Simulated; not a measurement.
The neon ion Ne3+, 7 electrons, occupied as 1s1.5 2s2 2p3.5 (fractional occupations, a model configuration).

Method: Dirac Kohn-Sham, PBE, spin-unpolarised, spherical densities, finite nucleus; open shells fill j = l - 1/2 first; Fermi nuclear charge, rms radius 3.0055 fm; computed with a radial shooting solver on a logarithmic mesh with Libxc functionals.

Energy parts (eV):
part                     energy
total                 -2951.370
kinetic                2952.939
electron-nucleus      -6732.436
Hartree                1079.291
exchange-correlation   -251.164

Orbitals (lengths in bohr, moments of r in powers of bohr):
1s1/2: occ. 1.5; eigenvalue (eV) -955.4347; <r^4> 0.002731
2s1/2: occ. 2; eigenvalue (eV) -106.9505; <r^4> 0.9237
2p1/2: occ. 2; eigenvalue (eV) -84.7943; <r^4> 0.9089
2p3/2: occ. 1.5; eigenvalue (eV) -84.6143; <r^4> 0.9150

The highest occupied level is 2p3/2 at -84.614 eV. The electron density at the nucleus is 519.1 e/bohr^3. Summed over all electrons, <r^2> = 3.764 bohr^2, which gives a Langevin (diamagnetic) susceptibility term of -2.98 x 10^-6 cm^3/mol. The density falls to 0.001 e/bohr^3 at r = 2.15 bohr.

The calculation behind this needed 0.03 s of wall time on one thread (processor not recorded).
